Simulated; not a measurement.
Program: an electronic-structure code.

input.yaml

```yaml
crystal:
  lattice:
    - [9.864, 0.0, 0.0]
    - [-4.932, 8.542475, 0.0]
    - [0.0, 0.0, 11.0]
  atoms:
    - { symbol: C, position: [-0.01941001, -0.00859163, 0.09675767] }
    - { symbol: C, position: [0.14688599, 0.07086177, 0.09531082] }
    - { symbol: C, position: [-0.0150061, 0.24178804, 0.10714682] }
    - { symbol: C, position: [0.14676767, 0.32740688, 0.09807054] }
    - { symbol: C, position: [-0.01713764, 0.48956048, 0.10595218] }
    - { symbol: C, position: [0.14426982, 0.57538855, 0.09788396] }
    - { symbol: C, position: [-0.01290647, 0.74465484, 0.0875648] }
    - { symbol: C, position: [0.14647279, 0.82258633, 0.08732778] }
    - { symbol: C, position: [0.23356349, -0.00832773, 0.08809376] }
    - { symbol: C, position: [0.40361752, 0.07237894, 0.0880911] }
    - { symbol: C, position: [0.23236197, 0.24555641, 0.08655165] }
    - { symbol: C, position: [0.39702918, 0.32305103, 0.07859574] }
    - { symbol: C, position: [0.22820458, 0.49272059, 0.09656218] }
    - { symbol: C, position: [0.39864421, 0.5752024, 0.10043251] }
    - { symbol: C, position: [0.22560274, 0.74178976, 0.09216418] }
    - { symbol: C, position: [0.39130642, 0.82820848, 0.08914836] }
    - { symbol: C, position: [0.48407534, -0.00633219, 0.09030263] }
    - { symbol: C, position: [0.65324004, 0.0719597, 0.11152821] }
    - { symbol: C, position: [0.47634922, 0.23993265, 0.09497796] }
    - { symbol: C, position: [0.64749585, 0.3249838, 0.10832127] }
    - { symbol: C, position: [0.48715607, 0.49689039, 0.08834386] }
    - { symbol: C, position: [0.655364, 0.57504017, 0.09406939] }
    - { symbol: C, position: [0.47800979, 0.74121784, 0.09798829] }
    - { symbol: C, position: [0.64652527, 0.8228347, 0.09930179] }
    - { symbol: C, position: [0.7368897, -0.00898344, 0.11564227] }
    - { symbol: C, position: [0.9012149, 0.07671259, 0.10763169] }
    - { symbol: C, position: [0.72551103, 0.23611861, 0.11605143] }
    - { symbol: C, position: [0.89896011, 0.32087688, 0.11598096] }
    - { symbol: C, position: [0.73575818, 0.4923149, 0.08878913] }
    - { symbol: C, position: [0.89805251, 0.5735247, 0.08918382] }
    - { symbol: C, position: [0.73521829, 0.74406197, 0.09740762] }
    - { symbol: C, position: [0.89803629, 0.82506045, 0.09000642] }
basis:
  ecutwfc: 420.0
kpoints:
  mp_grid: { grid: [1, 1, 1] }
hamiltonian:
  xc: pbesol
  pseudopotentials: { kind: paw, paw: { folder: soft_1 } }
scf:
  occupations: { method: fermi_dirac, width: 0.02 }
  lower_state_search: "off"
  max_iter: 91
md:
  timestep: 1000.0
  n_steps: 25
  ensemble: nve
  temperature: 1050.0
  initial_velocities: maxwell_boltzmann
  seed: 718003
```

Run as:

```bash
$ dft run input.yaml --threads 1 --pin off --max-ram 3072MiB --backend cpu --events-out ev --progress --plain --runs-dir out
```

Q: Is this a sound run?

A: The time step is many times too long. The program accepted the input, but its numbers aren't properties of this system. The run was cut off at its time limit.

```
md step     0: t =     0.00 fs  T =  1050.0 K  F+E_penalty+E_count = -7892.73133187 eV  E_kin = 4.207413 eV  conserved = -7888.52391890 eV  (10 SCF iters)
md step     1: t =  1000.00 fs  T = 996642193.3 K  F+E_penalty+E_count = -7721.51512446 eV  E_kin = 3993605.034216 eV  conserved = 3985883.51909139 eV  (21 SCF iters)
```

The PBEsol dynamics run behind this (32 atoms in its input) was stopped at its time limit after 4.2 min of wall time on one thread of Arm Neoverse V1, with a peak memory of 0.68 GiB. The host was shared, so the time is rough. The program was a development build.
